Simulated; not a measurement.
The first iterations of a band of Cl₂F₂H₂HfO (8 atoms, charge 0, multiplicity 1).

These are results of RKS PBE0-D4/def2-SVP, not measurements.

```
movable images  : 7
climbing image  : yes
spring          : 5.0 eV/Å²
optimiser       : quadratic models (default)
start path      : through a guess of the saddle point
force threshold : 0.03 eV/Å
iteration limit : 60
end points      : relaxed
```

Image 0:

```xyz
8
Properties=species:S:1:pos:R:3
Hf 0.068 0.184 0.010
O -0.102 0.106 2.006
H -0.519 -0.473 2.649
Cl 2.146 -0.373 -0.939
Cl -1.182 1.814 -1.134
F -0.944 -1.387 -0.311
F 1.112 1.880 1.205
H 0.737 1.378 1.964
```

Image 8:

```xyz
8
Properties=species:S:1:pos:R:3
Hf 0.048 0.618 -0.115
O 0.499 -0.071 2.078
H -0.017 -0.779 2.484
Cl 2.038 -0.437 -0.809
Cl -0.796 1.541 -2.106
F -1.382 -0.595 0.288
F 0.281 2.240 0.885
H 0.645 0.613 2.744
```

| iteration | highest image above the first end (eV) | largest band force component (eV/Å) |
| --- | --- | --- |
| 1 | 3.526 | 3.572 |
| 2 | 1.207 | 2.359 |
| 3 | 0.835 | 2.525 |
| 4 | 0.485 | 1.940 |
| 5 | 0.155 | 1.714 |
| 6 | 0.082 | 1.350 |

Problem. Does the band converge within its limit, and where does its top end?

Solution. The run converged. It ended after 18 iterations with the highest image 0.013 eV above the first end. A vibrational analysis at the climbing image gives one clearly imaginary mode, 284i cm⁻¹: a first-order saddle point. The orbitals stay closed-shell, which can raise the energy where a bond breaks towards radicals; this wasn't checked here.

Run time: 4.9 min on 4 threads of Arm Neoverse V2, with other jobs on the host, peak memory 0.32 GiB.
